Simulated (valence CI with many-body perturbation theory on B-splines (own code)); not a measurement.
## At71+: calculated level list

Method: valence CI with perturbative core correlation (CI+MBPT): four valence electrons over a frozen Dirac-Fock core [Ne], radial functions for each j: 11 s, 11 p, 10 d, 8 f, 5 g, 2 h, with the one-electron correlation potential Σ1, the two-electron term Σ2, the three-electron term Σ3, Breit, model QED; selected CI, second order for the rest, scaled by the run's own slope (own B-spline code, finite nucleus).

No measured spectrum was set against this ion. As an estimate, large intervals hold to a few tenths of a per cent, small ones and those within an open d or f shell to about a per cent. Among the levels kept, up to 580 cm⁻¹ of a level comes from second order outside the variational space, and about a tenth of that is noise between levels of different J, which matters for small intervals.

Levels 1 to 45 of 164, with energies above the lowest level, (3s^2 3p1/2^2) J=0. "Leading %" is the weight of the configuration and term that name the level; weights of strongly mixed levels are sums over their largest components and can fall short, so below about 35 % the name and the second component can differ from the true leading terms, or belong to a minority configuration. In the jj column 3d3/2^4 stands for four electrons in 3d with j = 3/2. Lifetimes count E1, E2, E3, M1 and M2 decay at the calculated energies, and are blank where another channel may lead or the interval is too uncertain; long ones can be off by a factor of two.

```
No.  Configuration  Term  J  E (eV)  Leading %      g  Lifetime                    Leading jj
  1         3s²3p²    ³P  0     0.0         68                           3s^2 3p1/2^2 (100 %)
  2         3s²3p²    ³P  1   690.0        100  1.484    499 ps      3s^2 3p1/2 3p3/2 (100 %)
  3         3s²3p²    ¹D  2   700.7         65  1.152   15.1 ns      3s^2 3p1/2 3p3/2 (100 %)
  4          3s3p³   ³P°  2   903.2         48  1.499   23.4 ps       3s 3p1/2^2 3p3/2 (97 %)
  5          3s3p³   ³D°  1   933.7         25  1.046    464 fs       3s 3p1/2^2 3p3/2 (78 %)
  6        3s²3p3d   ³F°  2   952.3         74  0.750   63.6 ps       3s^2 3p1/2 3d3/2 (99 %)
  7        3s²3p3d   ³D°  1  1008.5         40  0.889   63.0 fs       3s^2 3p1/2 3d3/2 (78 %)
  8        3s²3p3d   ³P°  2  1130.7         47  1.276   1.51 ps       3s^2 3p1/2 3d5/2 (98 %)
  9        3s²3p3d   ³F°  3  1132.9         49  1.096   2.10 ps       3s^2 3p1/2 3d5/2 (99 %)
 10        3s3p²3d    ³D  1  1170.9         46  0.454   11.9 ps      3s 3p1/2^2 3d3/2 (100 %)
 11        3s3p²3d    ³D  2  1180.0         30  1.106   12.3 ps       3s 3p1/2^2 3d3/2 (99 %)
 12        3s3p²3d    ³D  3  1343.7         37  1.330   1.93 ps       3s 3p1/2^2 3d5/2 (99 %)
 13        3s3p²3d    ³F  2  1360.5         26  1.030   1.79 ps       3s 3p1/2^2 3d5/2 (99 %)
 14         3s²3p²    ³P  2  1399.7         65  1.310   90.5 ps           3s^2 3p3/2^2 (99 %)
 15         3s²3p²    ¹S  0  1423.8         67           136 ps           3s^2 3p3/2^2 (99 %)
 16          3s3p³   ³D°  2  1580.3         49  1.524    585 fs       3s 3p1/2 3p3/2^2 (96 %)
 17          3s3p³   ³D°  3  1603.5         95  1.306    827 fs       3s 3p1/2 3p3/2^2 (95 %)
 18          3s3p³   ³P°  0  1615.5         83           481 fs       3s 3p1/2 3p3/2^2 (83 %)
 19          3s3p³   ¹D°  2  1632.1         52  1.087    240 fs       3s 3p1/2 3p3/2^2 (67 %)
 20          3s3p³   ³P°  1  1634.1         29  1.258    292 fs       3s 3p1/2 3p3/2^2 (78 %)
 21          3s3p³   ³P°  1  1648.7         31  1.326   91.5 fs       3s 3p1/2 3p3/2^2 (98 %)
 22        3s²3p3d   ³F°  3  1686.9         47  1.068    140 fs       3s^2 3p3/2 3d3/2 (95 %)
 23        3s²3p3d   ³P°  1  1695.8         42  1.115   73.1 fs       3s^2 3p3/2 3d3/2 (78 %)
 24        3s²3p3d   ³D°  2  1696.3         36  1.053   58.3 fs       3s^2 3p3/2 3d3/2 (64 %)
 25        3s²3p3d   ³P°  0  1696.8         83          90.4 fs       3s^2 3p3/2 3d3/2 (83 %)
 26        3s²3p3d   ³F°  4  1812.8         99  1.233    272 ps       3s^2 3p3/2 3d5/2 (99 %)
 27        3s²3p3d   ³P°  2  1825.4         43  1.212   2.31 ps       3s^2 3p3/2 3d5/2 (98 %)
 28        3s3p²3d    ⁵F  2  1827.0         30  1.129   1.52 ps   3s 3p1/2 3p3/2 3d3/2 (79 %)
 29        3s3p²3d    ⁵D  0  1833.7         76          6.92 ps   3s 3p1/2 3p3/2 3d3/2 (95 %)
 30        3s3p²3d    ⁵D  1  1836.6         49  1.109   4.61 ps  3s 3p1/2 3p3/2 3d3/2 (100 %)
 31        3s3p²3d    ⁵F  3  1843.5         41  1.115   4.19 ps   3s 3p1/2 3p3/2 3d3/2 (98 %)
 32        3s²3p3d   ³D°  3  1850.0         65  1.205    871 fs       3s^2 3p3/2 3d5/2 (97 %)
 33            3p⁴    ³P  2  1855.0         35  1.214    274 fs        3p1/2^2 3p3/2^2 (52 %)
 34        3s²3p3d   ¹P°  1  1863.0         62  1.069   1.19 ps       3s^2 3p3/2 3d5/2 (98 %)
 35        3s3p²3d    ³G  4  1864.4         32  1.138   17.6 ps   3s 3p1/2 3p3/2 3d3/2 (97 %)
 36            3p⁴    ¹S  0  1872.4         44           229 fs        3p1/2^2 3p3/2^2 (67 %)
 37        3s3p²3d    ³F  2  1880.3         54  0.907    240 fs   3s 3p1/2 3p3/2 3d3/2 (86 %)
 38        3s3p²3d    ³D  3  1889.6         32  1.211    130 fs   3s 3p1/2 3p3/2 3d3/2 (98 %)
 39        3s3p²3d    ³P  1  1895.0         29  1.617    122 fs   3s 3p1/2 3p3/2 3d3/2 (98 %)
 40        3s3p²3d    ³G  3  1899.5         40  0.970    118 fs   3s 3p1/2 3p3/2 3d3/2 (99 %)
 41        3s3p²3d    ³D  2  1899.9         23  1.327   81.2 fs   3s 3p1/2 3p3/2 3d3/2 (84 %)
 42        3s3p²3d    ³D  1  1901.0         47  0.822    102 fs   3s 3p1/2 3p3/2 3d3/2 (99 %)
 43        3s3p²3d    ³F  2  1932.0         22  0.964   64.1 fs   3s 3p1/2 3p3/2 3d3/2 (67 %)
 44        3s3p²3d    ³D  1  1933.5         41  0.978   58.2 fs   3s 3p1/2 3p3/2 3d3/2 (98 %)
 45        3s3p²3d    ³P  0  1937.9         44          75.3 fs   3s 3p1/2 3p3/2 3d3/2 (48 %)
```

The ionisation energy to 3s²3p ²P°1/2 of the next ion comes out as 9329.1 eV (NIST: 9330 ± 60 eV (theoretical)). All 164 levels together are meant to be complete up to 2937.2 eV.

Timing: the calculation behind this needed 2.3 min of wall time on one thread of Intel Xeon Platinum 8259CL (Skylake/Cascade Lake). The host was shared with other jobs.
